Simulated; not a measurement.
## Which isomer of C2H8GaSi gives these data?

These gas-phase data were calculated for one isomer of C2H8GaSi at PBE0-D3(BJ)/pcseg-1 (harmonic, unscaled wavenumbers; equilibrium rotational constants with average atomic masses):

| Property | Result |
| --- | --- |
| rotational constants | 6.375, 1.789, 1.496 GHz |
| all wavenumbers above 1500 cm⁻¹ | 3184, 3147, 3145, 3060, 3048, 2235, 2224, 2223 |

Candidates:

(1) `[CH3][Ga][CH2][SiH3]`, a doublet
(2) `C[SiH2][Ga][CH3]`, a doublet
(3) `C[SiH2][CH2][GaH]`, a doublet

Q: Which structure fits?

A: Candidate (1). No mode falls between 1700 and 2150 cm⁻¹, where the Ga–H stretch of (3) would stand. 3 modes lie between 2000 and 2380 cm⁻¹, one for each Si–H bond, while (2) has 2.

The same quantities for all candidates:

```tsv
	rotational constants (GHz)	wavenumbers above 1500 cm⁻¹	E above the lowest, PBE0-D3(BJ)/pcseg-1 (kcal/mol)
(1)	6.375, 1.789, 1.496	3184, 3147, 3145, 3060, 3048, 2235, 2224, 2223	7.7
(2)	6.219, 1.744, 1.408	3177, 3169, 3161, 3139, 3061, 3044, 2205, 2200	0.0
(3)	6.807, 1.605, 1.401	3163, 3149, 3143, 3059, 3054, 2229, 2210, 1814	5.7
```

Harmonic stretches to hydrogen usually lie a few per cent above observed fundamentals. Each candidate is one conformer. Open shells are spin-unrestricted. Programs: an electronic-structure code.

Timing: 6 timed runs behind this (inputs of 12 atoms) took 1.9 to 5.6 min of wall time each (median 4.5 min), on 2 threads of Intel Xeon Platinum 8488C (Sapphire Rapids). Launch command: `dft run input.yaml --threads 2 --pin off --max-ram 4350MiB --events-out events.jsonl --progress --plain --runs-dir runs`. The hosts were shared, and the program was a development build.
